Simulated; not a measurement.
Reactions of CH8O4Si2, SMILES `CO[SiH](O)O[SiH2]O`.

Gas-phase electronic energies from the program, PBE0-D4/def2-TZVP geometries. CCSD(T)/CBS is the MP2 limit (def2-TZVPP, def2-QZVPP) plus CCSD(T) − MP2 in def2-TZVPP, frozen cores. This one scheme is used for every species, atoms too. Functionals use def2-TZVPP. No spin–orbit coupling; open shells (•) take unrestricted orbitals. Spin–orbit coupling would lower the free atoms: a little for C, O, Si. One conformer a species, not always the lowest.

```json
{"reaction": "`CO[SiH](O)O[SiH2]O` + CH₄ → `C[SiH](O)O[SiH2]O` + CH₃OH", "CCSD(T)/CBS(def2) (eV)": "1.26"}
{"reaction": "`CO[SiH](O)O[SiH2]O` → `CO[SiH](O)O` + `O[SiH]`", "CCSD(T)/CBS(def2) (eV)": "3.30"}
{"reaction": "`CO[SiH](O)O[SiH2]O` + H₂O → `O[SiH2]O[SiH](O)O` + CH₃OH", "CCSD(T)/CBS(def2) (eV)": "0.05"}
{"reaction": "`CO[SiH](O)O[SiH2]O` + H₂ → `CO[SiH](O)O[SiH3]` + H₂O", "CCSD(T)/CBS(def2) (eV)": "0.99"}
{"reaction": "`CO[SiH](O)O[SiH2]O` → C• + 8 H• + 4 O• + 2 Si•", "CCSD(T)/CBS(def2) (eV)": "?"}
```

(1) Fill in the missing values. (An estimate is asked.)

Largest T1 diagnostic: 0.016, for `O[SiH]`.

Answers

(1) Computed: `CO[SiH](O)O[SiH2]O` → C• + 8 H• + 4 O• + 2 Si•: +61.64 eV.

Wall-clock times of runs on species here: PBE0-D4/def2-TZVP relaxation (10 runs), 0.15 s to 4.3 min each. They ran on 2 to 4 threads of AMD EPYC 7R13 or Arm Neoverse V2 (where recorded), plus one NVIDIA H100 GPU for 4 of the runs. Some shared hosts and GPUs; development build.
